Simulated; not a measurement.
Results of a calculation; reference values are marked as such.
Q: Isoelectronic series with 4 electrons, all held in the configuration [He] 2s2, which need not be the ground one along the series. Code: a radial shooting solver on a logarithmic mesh with Libxc functionals. Model: scalar-relativistic Kohn-Sham, LDA (Slater exchange, Perdew-Wang correlation), spin-polarised, spherical densities, point nucleus. Total energies (hartree) and mean radii <r> (bohr) (* marks an orbital that is empty in some or all of the ions):

| ion | E (hartree) | 3s* | 2p* | 2s | 1s |
|---|---|---|---|---|---|
| S12+ | -295.52234 | 0.9752 | 0.3577 | 0.4132 | 0.09640 |
| Cr20+ | -686.59047 | 0.6142 | 0.2264 | 0.2644 | 0.06323 |
| Ge28+ | -1245.52723 | 0.4466 | 0.1652 | 0.1934 | 0.04678 |
| Zr36+ | -1978.94596 | 0.3493 | 0.1296 | 0.1516 | 0.03691 |
| Cd44+ | -2896.02516 | 0.2853 | 0.1063 | 0.1238 | 0.03028 |
| Ba52+ | -4009.1240 | 0.2399 | 0.08977 | 0.1039 | 0.02549 |
| Gd60+ | -5334.7132 | 0.2058 | 0.07741 | 0.08887 | 0.02183 |
| Hf68+ | -6894.8096 | 0.1789 | 0.06778 | 0.07696 | 0.01892 |
| Hg76+ | -8719.2562 | 0.1572 | 0.06006 | 0.06722 | 0.01653 |
| Ra84+ | -10849.5213 | 0.1390 | 0.05369 | 0.05900 | 0.01451 |
| Cm92+ | -13345.4430 | 0.1234 | 0.04835 | 0.05190 | 0.01274 |
| Cn108+ | -19859.2837 | 0.09714 | 0.03983 | 0.03979 | 0.009689 |

Estimate the row of Rf100+.

A: E (hartree) -16298.2839; 3s* 0.1096; 2p* 0.04379; 2s 0.04558; 1s 0.01116.

Run times: 13 timed runs behind this needed 0.06 to 0.07 s of wall time each (median 0.07 s), on one thread (processor not recorded).
